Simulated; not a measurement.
Two isomers of C3H6F2Si: A = `C[SiH2]/C(F)=C\F`, B = `C[SiH2]C=C(F)F`.

Computed with an electronic-structure code on PBE0-D4/def2-TZVP structures; ΔE is electronic, products minus reactants. CCSD(T)/CBS is the MP2 limit (def2-TZVPP, def2-QZVPP) plus CCSD(T) − MP2 in def2-TZVPP, frozen cores. DFT in def2-TZVPP. Each species was taken in one conformer, which may not be the lowest.

Task: Which is lower in electronic energy at CCSD(T)/CBS, and by how much? (An estimate is asked.)

Result: the program gave: B, by 50.6 kJ/mol.

Task: Give E(B) − E(A) in kJ/mol with PBE0-D4, B2PLYP, r2SCAN-D4, CCSD(T)/def2-TZVPP, MP2/def2-TZVPP, CCSD/def2-TZVPP, HF/def2-TZVPP. (An estimate is asked.)

Result: The calculation gave: PBE0-D4 -55.2, B2PLYP -51.3, r2SCAN-D4 -57.4, CCSD(T)/def2-TZVPP -53.0, MP2/def2-TZVPP -59.3, CCSD/def2-TZVPP -52.8, HF/def2-TZVPP -53.3. None reverses the order clearly.

Largest T1 diagnostic: 0.012.

From PBE to PBE0 (25 % exact exchange), in def2-TZVPP and without D4, E(B) − E(A) moves by −4.0 kJ/mol.

Wall times of runs on species here (12 atoms): PBE0-D4/def2-TZVPP single point (2 runs), 3.6 to 6 s each; CCSD(T)/def2-TZVPP single point (2 runs), 5.5 to 9.4 min each. They ran on 4 threads of Arm Neoverse N1 or Arm Neoverse V1. The hosts were shared with other jobs. The program was a development build.
